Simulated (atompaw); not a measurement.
# Logarithmic derivatives: Mg (Z = 12), PAW (atompaw)

magnesium (Mg), PAW, made with atompaw 4.2.0.5 (PBE, scalar-relativistic). Core [Ne], reference 3s2 3p0. Waves: 3s (bound): rc 2.90 bohr; 3s channel at 0.2 Ry: rc 3.00 bohr; 3p (bound, empty): rc 3.00 bohr; 3p channel at 3.65 Ry: rc 3.00 bohr. Local part: troulliermartins scheme with l = 2 at 1 Ry, radius 2.95 bohr. Core correction: smooth core density matched at 1.55 bohr. Augmentation charge: sinc compensation charge, radius 2.35 bohr; PAW radius 3.00 bohr; waves and projectors: custom rrkj gramschmidtortho.

The phase is arctan(r·u′/u) with u = r·R(r), unwrapped; energies in Ry, scanned from -2 to 5 Ry. A pole is an energy at which the radial function vanishes at the test radius. The pseudo phase is shifted by a multiple of π to meet the all-electron one at the reference energy, and phase errors are pseudo minus all-electron; the curves can meet again beyond the range given. Levels narrower than the energy grid can be missing from the lists of poles.

| channel | radius (bohr) | reference energy (Ry) | poles, all-electron | poles, pseudo | unbroken range about the reference energy with phases within 0.05 rad | phase error 1 Ry above the reference energy (rad) |
| --- | --- | --- | --- | --- | --- | --- |
| s | 3.00 | -0.35 | 0.71 | 0.71 | the whole range | +0.000 |
| p | 3.00 | -0.10 | 1.37 | 1.36 | the whole range | -0.002 |

Phases in the p channel:

```
E (Ry)  all-electron  pseudo
 -2.00         1.313   1.311
 -1.52         1.266   1.265
 -1.04         1.184   1.183
 -0.56         0.998   0.997
 -0.08         0.288   0.288
  0.40        -1.061  -1.063
  0.88        -1.430  -1.433
  1.36        -1.569  -1.572
  1.84        -1.660  -1.663
  2.32        -1.753  -1.757
  2.80        -1.902  -1.905
  3.28        -2.327  -2.331
  3.76        -3.768  -3.768
  4.24        -4.365  -4.369
  4.72        -4.532  -4.538
```

The atompaw run behind this took 2.1 s of wall time on one thread (processor not recorded).
